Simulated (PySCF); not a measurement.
Isomers of C6H3F3O.

All values: PBE0/pcSseg-1 (PySCF) at GFN2-xTB geometries, gas phase, one conformer each.

Question: Rank by the highest IAO charge on any atom, highest value first.
A. `CC(=O)C#CC(F)=C(F)F`
B. `[F:1][C:2]([F:3])=[C:4]([F:5])[c:6]1[cH:7][cH:8][cH:9][o:10]1` with C2–C4–C6–C7 180°
C. `[CH2:1]=[C:2]([C:3]#[C:4][C:5]([F:6])([F:7])[F:8])[CH:9]=[O:10]` with C1–C2–C9–O10 0°
D. `[O:1]=[C:2]1[CH2:3][CH:4]=[C:5]1[C:6]([F:7])=[C:8]([F:9])[F:10]` with C4–C5–C6–F7 0°

Answer: C (+0.809 e), A (+0.556 e), D (+0.533 e), B (+0.508 e).

Question: Rank by the highest Hirshfeld charge on any atom, highest value first.
A. `[CH2:1]=[C:2]([C:3]#[C:4][C:5]([F:6])([F:7])[F:8])[CH:9]=[O:10]` with C1–C2–C9–O10 0°
B. `[O:1]=[C:2]1[CH2:3][CH:4]=[C:5]1[C:6]([F:7])=[C:8]([F:9])[F:10]` with C4–C5–C6–F7 0°
C. `CC(=O)C#CC(F)=C(F)F`
D. `[F:1][C:2]([F:3])=[C:4]([F:5])[c:6]1[cH:7][cH:8][cH:9][o:10]1` with C2–C4–C6–C7 180°

Answer: A (+0.268 e), C (+0.182 e), B (+0.165 e), D (+0.146 e).

Question: Rank by the lowest IAO charge on any atom, highest value first.
A. `[F:1][C:2]([F:3])=[C:4]([F:5])[c:6]1[cH:7][cH:8][cH:9][o:10]1` with C2–C4–C6–C7 180°
B. `CC(=O)C#CC(F)=C(F)F`
C. `[CH2:1]=[C:2]([C:3]#[C:4][C:5]([F:6])([F:7])[F:8])[CH:9]=[O:10]` with C1–C2–C9–O10 0°

Answer: A (-0.256 e), C (-0.371 e), B (-0.474 e).

All values together:

| SMILES | μ (D) | HOMO (eV) | LUMO (eV) | lowest IAO charge (e) | highest IAO charge (e) | lowest Hirshfeld charge (e) | highest Hirshfeld charge (e) |
| --- | --- | --- | --- | --- | --- | --- | --- |
| O=C1CC=C1C(F)=C(F)F | 2.96 | -7.22 | -2.03 | -0.370 (O) | +0.533 (C) | -0.228 (O) | +0.165 (C) |
| CC(=O)C#CC(F)=C(F)F | 2.08 | -7.69 | -2.38 | -0.474 (C) | +0.556 (C) | -0.220 (O) | +0.182 (C) |
| FC(F)=C(F)c1ccco1 | 2.22 | -6.39 | -1.01 | -0.256 (F) | +0.508 (C) | -0.084 (C) | +0.146 (C) |
| C=C(C#CC(F)(F)F)C=O | 1.73 | -8.24 | -2.90 | -0.371 (O) | +0.809 (C) | -0.203 (O) | +0.268 (C) |

Conformers: `[O:1]=[C:2]1[CH2:3][CH:4]=[C:5]1[C:6]([F:7])=[C:8]([F:9])[F:10]` with C4–C5–C6–F7 0°; `[F:1][C:2]([F:3])=[C:4]([F:5])[c:6]1[cH:7][cH:8][cH:9][o:10]1` with C2–C4–C6–C7 180°; `[CH2:1]=[C:2]([C:3]#[C:4][C:5]([F:6])([F:7])[F:8])[CH:9]=[O:10]` with C1–C2–C9–O10 0°.

Run times: 4 timed runs behind this (PBE0/pcSseg-1 NMR shielding; inputs of 13 atoms) needed 25 to 38 s of wall time each, on one thread of Arm Neoverse V1 (where recorded). Some hosts were shared with other jobs, which can slow a run.
